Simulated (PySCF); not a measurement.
C3H6Cl, doublet, geometry from GFN2-xTB; PySCF with MP2/STO-3G.

This input is right and runs as meant.

Here is a job for PySCF.
```python
from pyscf import gto, scf, mp

mol = gto.Mole()
mol.atom = '''
C 
C  1 1.476168
C  1 1.425597 2 122.492156
H  1 1.078633 3 118.773334 2 167.702036
H  2 1.095321 1 110.458717 4 -67.746418
Cl 3 1.929652 1 109.408156 4 83.367042
H  2 1.090564 5 106.524793 1 -120.319173
H  2 1.087406 7 109.607815 5 116.647544
H  3 1.085671 1 114.961313 4 -163.561622
H  3 1.084754 9 112.711897 1 -134.874650
'''
mol.basis = 'sto-3g'
mol.spin = 1
mol.verbose = 4
mol.build()

mf = scf.UHF(mol)
mf.kernel()

pt = mp.MP2(mf)
pt.kernel()
print('E(MP2) = %.10f' % pt.e_tot)
```

It converges to -570.38989 Eh.

Edit:
```diff
 mf = scf.UHF(mol)
-mf.kernel()
+mf.kernel
+print('E =', mf.e_tot)
```

### Question
What happens when this is run?

### Answer
mf.kernel was named but not called. The script prints E = 0, as no SCF has run by then; the correlated step runs the SCF itself and ends at -570.38989 Eh, so the printed SCF energy alone is wrong.

Edit:
```diff
 mol.spin = 1
+mol.max_memory = 4
 mol.build()
```

### Question
What does the program do after this edit?

### Answer
max_memory was typed in GB, but PySCF reads MB. The program accepts it and gives the same energy as the correct input, -570.38989 Eh, so here the slip does no harm to the result. The run is slower, though: roughly 2 s of CPU time against 0.3 s (rough timings, on shared cores).

Edit:
```diff
 mf = scf.UHF(mol)
+mf.max_cycles = 200
+mf.conv_tol = 1e-2
 mf.kernel()
```

### Question
Predict the outcome of the edited job.

### Answer
mf.max_cycles is no attribute (max_cycle is), and conv_tol is loose. The run ends without an error, but with the wrong result: -570.39092 Eh against -570.38989 Eh for the correct input (-0.65 kcal/mol). Signs: <S^2> 0.76 in place of 0.79; MP2 correlation energy -0.1508 Eh in place of -0.1485 Eh.
